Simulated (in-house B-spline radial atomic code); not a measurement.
## Binding energies in At2+

NIST's tabulated ground configuration is [Xe] 4f14 5d10 6s2 6p3; each binding energy is the energy of the ion with one electron taken from that subshell, relaxed, less that of the parent. Level of theory: Dirac-Hartree-Fock, average of configuration, Fermi nucleus of rms radius 5.53912 fm; calculated with an all-electron radial atomic-structure program (B-spline basis). Energies include first-order Breit, QED and recoil terms.

```csv
subshell,X-ray name,binding energy (eV),-ε (eV),relaxation (eV)
2s,L1,17516,17648.2,58.3
3s,M1,4347.9,4395.8,32.5
3d3/2,M4,2931.5,2971.8,34.7
3d5/2,M5,2810.4,2848.0,33.8
4s,N1,1073.8,1091.4,14.1
4d3/2,N4,559.4,572.8,12.7
4d5/2,N5,532,544.5,12.3
4f5/2,N6,233.8,246.1,12.6
4f7/2,N7,227.6,239.4,12.3
5s,O1,226.9,232.0,4.4
5d3/2,O4,68.4,71.18,2.80
5d5/2,O5,64.47,67.02,2.62
6s,P1,41.76,42.45,0.59
6p,-,27.08,27.47,0.36
```

Relaxation = -ε minus the binding energy without Breit, QED and recoil terms.

Emission lines follow as differences of binding energies, with λ = 12398.42 eV·Å / E:

```
 line          holes  energy (eV)  wavelength (Å)
M5-N7  3d5/2 → 4f7/2       2582.8          4.8004
M4-N6  3d3/2 → 4f5/2       2697.7          4.5959
```

Task: What does it cost to remove both a 3d3/2 and a 5s electron?

Result: 3183.3 eV, which is 24.91 eV more than the two single binding energies together.

Task: What does it cost to remove both a 4s and a 4d3/2 electron?

Result: 1668.2 eV, which is 35.05 eV more than the two single binding energies together.

Run times: 37 timed runs behind this needed 1.6 to 2.2 s of wall time each (median 1.7 s), on one thread (processor not recorded).
